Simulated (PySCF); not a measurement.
## Substituent effects on heavy-element NMR

GIAO PBE0/pcSseg-1 with x2c-TZVPall-2c (s decontracted) on the heavy atoms, X2C, PBE0-D3(BJ)/def2-SVP geometries, gas phase, PySCF. M is the heaviest atom of each compound, L the lightest kind of atom bonded to it; the spin change is spin–orbit less spin-free X2C; one conformer each, equivalent atoms averaged; a dash stands where the basis or a missing run makes a value unusable.

Known, with spin–orbit coupling:
```csv
compound,M,"σ(M), ppm","δ(M), ppm (reference)",L,"σ(L), ppm","spin change at L, ppm","size of Vzz(M), au","ρ(M) less the first compound's, bohr⁻³"
Sn(NH2)Me3,Sn,3286,62 (SnMe4),C,190.7,+0.3,1.16,–
```

Q: Fill in the table for: Sn(SH)Me3.

A: 
```
 compound   M  σ(M), ppm  δ(M), ppm (reference)  L  σ(L), ppm  spin change at L, ppm  size of Vzz(M), au  ρ(M) less the first compound's, bohr⁻³
Sn(SH)Me3  Sn       3255             93 (SnMe4)  C      188.0                   +0.8                2.40                                    +1.5
```

Time and hardware: 4 timed runs behind this (inputs of 15 to 16 atoms) needed 72 s to 3.1 min of wall time each, on one thread of Intel Xeon Platinum 8488C. The hosts were shared with other jobs, which can slow a run.
